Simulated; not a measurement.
Species: Am. Configuration: [Rn] 5f7 7s2 (the NIST ground configuration).

Method: Dirac Kohn-Sham, Slater X-alpha with alpha = 0.683, spin-unpolarised, spherical densities, point nucleus; open shells are shared between the two j in proportion to 2j + 1; computed with a radial shooting solver on a logarithmic mesh with Libxc functionals.

Energy parts (eV):
total: -830150.78
kinetic: 1038351.23
electron-nucleus: -2163381.88
Hartree: 308351.96
exchange: -13472.10

Orbitals (lengths in bohr, moments of r in powers of bohr; <r^-3> diverges for s and p1/2; r(max) is where P^2 peaks; r(90%) holds 90 % of the orbital's charge):
orbital,occ.,eigenvalue (eV),<r^-3>,r(90%),<1/r>,r(max)
1s1/2,2,-125270.1,-,0.0242,130.6,0.007644
2s1/2,2,-23685.67,-,0.0853,33.23,0.04617
2p1/2,2,-22861.67,-,0.0737,33.09,0.03265
2p3/2,4,-18365.10,39720,0.0878,23.65,0.04199
3s1/2,2,-6038.866,-,0.207,12.03,0.1306
3p1/2,2,-5664.680,-,0.199,11.92,0.1206
3p3/2,4,-4619.703,9989,0.226,9.414,0.1391
3d3/2,4,-4035.305,1785,0.201,9.321,0.1066
3d5/2,6,-3827.210,1347,0.209,8.834,0.1115
4s1/2,2,-1565.030,-,0.435,5.161,0.2901
4p1/2,2,-1395.067,-,0.437,5.045,0.2857
4p3/2,4,-1117.894,2683,0.489,4.181,0.3213
4d3/2,4,-849.7704,453.4,0.495,4.007,0.3084
4d5/2,6,-799.3727,332.5,0.510,3.835,0.3185
4f5/2,6,-446.0262,83.82,0.512,3.582,0.2684
4f7/2,8,-432.5210,78.11,0.519,3.518,0.2728
5s1/2,2,-350.8624,-,0.883,2.317,0.5969
5p1/2,2,-283.1640,-,0.923,2.203,0.6121
5p3/2,4,-214.5462,660.9,1.04,1.877,0.6851
5d3/2,4,-115.8988,93.56,1.18,1.655,0.7341
5d5/2,6,-105.7007,67.44,1.22,1.588,0.7578
6s1/2,2,-49.8318,-,1.98,0.9661,1.265
6p1/2,2,-30.2370,-,2.25,0.8507,1.378
6p3/2,4,-19.5679,95.81,2.67,0.7067,1.590
7s1/2,2,-3.3185,-,6.13,0.3049,3.427
5f5/2,3,-2.2885,7.649,2.22,1.024,0.9490
5f7/2,4,-1.1342,6.785,2.37,0.9844,0.9692

The highest occupied level is 5f7/2 at -1.134 eV. For comparison, the ionisation energy in NIST's Atomic Spectra Database is 5.974 eV (measured). In exact Kohn-Sham theory the highest level is minus the ionisation energy, but local and semilocal functionals leave it too shallow, through self-interaction and a potential that decays too fast; potentials with the right tail come closer. Summed over all electrons, <r^2> = 97.77 bohr^2, which gives a Langevin (diamagnetic) susceptibility term of -77.4 x 10^-6 cm^3/mol. The density falls to 0.001 e/bohr^3 at r = 5.21 bohr.

Beside tabulated values, note that spin-unpolarised runs miss the spin-polarisation part of the exchange energy of open shells.

Timing: the calculation behind this took 0.25 s (wall time) on one thread (processor not recorded).
